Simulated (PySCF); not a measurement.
C₆H₇F₂ (doublet state).
Geometry (GFN2-xTB, Å), atoms numbered from 1 in this order:
```
atom  x, y, z in Å
C1     3.1466   -0.8248   -0.2186
C2     1.8389   -0.4958   -0.2851
C3     0.6542   -0.2039   -0.3540
C4    -0.7514    0.1374   -0.4006
C5    -1.6018   -0.8988    0.3457
C6    -0.9583    1.5268    0.2126
F7    -0.2825    2.4722   -0.4825
F8    -2.2655    1.8864    0.1550
H9     3.8655   -0.1264    0.1689
H10    3.4884   -1.7858   -0.5571
H11   -1.0795    0.1911   -1.4481
H12   -2.6510   -0.6162    0.3091
H13   -1.4815   -1.8744   -0.1170
H14   -1.2890   -0.9663    1.3856
H15   -0.6372    1.5865    1.2642
```

The hyperfine couplings belong to this conformer and change with its torsions.

Identity: `C(F)(F)[C@H](C)[C]=C=C` [radical].

Method used: UKS B3LYP, pcH-1 on C F H, non-relativistic, mean-field spin-orbit, GIAO (PySCF). The structure is a single GFN2-xTB conformer in the gas phase; no vibrational or solvent corrections. A GFN2-xTB geometry isn't a minimum of the functional, and hyperfine couplings can be far from their values at a DFT geometry. Stability of the SCF solution: not tested.

Predict the first-order ENDOR lines of F8, H11, H10, H9, H12/H13/H14 and H15 under fast tumbling at B = 3365.3 mT (W band).

For S = 1/2 in fast tumbling each set of equivalent nuclei gives two lines, ν± = |νn ± a/2| to first order, with νn = g_N μN B/h and μN/h = 7.62259 MHz/T.

| nuclei | isotope | g_N | νn (MHz) | a_iso (MHz) | lower line (MHz) | upper line (MHz) |
| --- | --- | --- | --- | --- | --- | --- |
| F8 | 19F | 5.2577 | 134.87 | -1.08 | 134.33 | 135.41 |
| H11 | 1H | 5.5857 | 143.29 | 58.87 | 113.85 | 172.72 |
| H10 | 1H | 5.5857 | 143.29 | -52.52 | 117.02 | 169.55 |
| H9 | 1H | 5.5857 | 143.29 | -52.46 | 117.05 | 169.52 |
| H12/H13/H14 | 1H | 5.5857 | 143.29 | 1.05 | 142.76 | 143.81 |
| H15 | 1H | 5.5857 | 143.29 | -0.58 | 142.99 | 143.58 |

Which pairs are centred on the nuclear Larmor frequency, and which on half the coupling?

Centred on νn, since |a| < 2νn: F8, H11, H10, H9, H12/H13/H14 and H15. No pair has |a| > 2νn.

Means are taken over nuclei equivalent by connectivity, which assumes that they swap fast. H9 and H10 aren't averaged: C1 is flat or nearly so (angle sum 360°), and its turn about the short C1–C2 bond (1.35 Å) is taken as slow. The three 1H nuclei of mean +1.1 MHz run from -1.8 to 6.2 MHz in the frozen geometry.

Largest spin populations (Mulliken): C1 (+0.79), C3 (+0.53) and C2 (-0.26). The angles at C1 add up to 360.0°, so it is planar; its axial dipolar tensor and the negative couplings of its protons fit spin in a p orbital normal to that plane.

The SMILES draws the unpaired electron on C3; the largest computed Mulliken spin population is on C1 (0.79 against 0.53).

Timing: the PySCF run behind this (15 atoms in its input) took 66 s (wall time) on one thread of Arm Neoverse V1, with a peak memory of 0.98 GiB. The host was shared with other jobs, which can slow a run.
